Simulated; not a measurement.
Reactions of CH7FSSi2 (`CS[SiH](F)[SiH3]`).

Isolated molecules relaxed with PBE0-D4/def2-TZVP; ΔE leaves out vibrations. CBS: MP2 limit from def2 TZ/QZ plus the TZ coupled-cluster correction, frozen cores. This one scheme is used for every species, atoms too. Functionals use def2-TZVPP. B3LYP here is the variant with VWN-RPA as its local correlation; programs differ in this. Open shells (•) are unrestricted, without spin–orbit coupling. Spin–orbit coupling would lower the free atoms: a little for C, F, S, Si. Each species was taken in one conformer, which may not be the lowest.

```
                                                             reaction  CCSD(T)/CBS(def2) (kJ/mol)
                     `CS[SiH](F)[SiH3]` + HCl → `CS[SiH](F)Cl` + SiH₄                        -109
                 `CS[SiH](F)[SiH3]` + H–F → `F[SiH](F)[SiH3]` + CH₃SH                           ?
                      `CS[SiH](F)[SiH3]` + NH₃ → `CS[SiH](N)F` + SiH₄                           ?
                   `CS[SiH](F)[SiH3]` + CH₃OH → `CO[SiH](F)SC` + SiH₄                        -120
                      `CS[SiH](F)[SiH3]` + H₂S → `CS[SiH](F)S` + SiH₄                         -70
`CS[SiH](F)[SiH3]` + `N[SiH](O)S` → `CS[SiH](N)O` + `F[SiH]([SiH3])S`                           1
              `CS[SiH](F)[SiH3]` + CH₃OH → `CO[SiH](F)[SiH3]` + CH₃SH                           ?
                  `CS[SiH](F)[SiH3]` + NH₃ → `CS[SiH](N)[SiH3]` + H–F                          79
                           `CS[SiH](F)[SiH3]` → `F[SiH3]` + `CS[SiH]`                         163
                     `CS[SiH](F)[SiH3]` → C• + F• + 7 H• + S• + 2 Si•                        4057
```

Fill in the missing values. (An estimate is asked.)

Computed: `CS[SiH](F)[SiH3]` + H–F → `F[SiH](F)[SiH3]` + CH₃SH: -74.2 kJ/mol; `CS[SiH](F)[SiH3]` + NH₃ → `CS[SiH](N)F` + SiH₄: -76.0 kJ/mol; `CS[SiH](F)[SiH3]` + CH₃OH → `CO[SiH](F)[SiH3]` + CH₃SH: -41.5 kJ/mol.

Largest T1 diagnostic: 0.016, for `CS[SiH]`.

Wall times of runs on species here (2 to 14 atoms): PBE0-D4/def2-TZVPP single point (20 runs), 0.15 to 8 s each on 2 to 4 threads, plus one NVIDIA H100 GPU for 2 of the runs; PBE0-D4/def2-TZVP vibrational analysis (15 runs), 1.2 s to 2.8 min each on 2 to 4 threads. They ran on various AMD EPYC, Arm Neoverse and Intel Xeon processors (where recorded). Some hosts and some GPUs were shared with other jobs. The program was a development build.
